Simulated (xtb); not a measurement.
HgI (SMILES [I][Hg]), doublet, from a rough starting geometry (GFN-xTB shapes and energies of metal compounds can be far from the true ones) (the spin is typed, not shown lowest).

The xtb input:
```
$ xtb mol.xyz --gfn 2 --uhf 1 --opt vtight --json

# file mol.xyz
2

Hg    -0.94237655    -0.79473478    -0.79052486
I      0.94404391     0.80639231     0.86850582
```

Task: What is the computed total energy at the end of the optimisation (GFN2-xTB (xtb))?

Result: -4.6449 Eh

Task: Estimate the dipole moment that GFN2-xTB returns for this input.

Result: 3.46 D
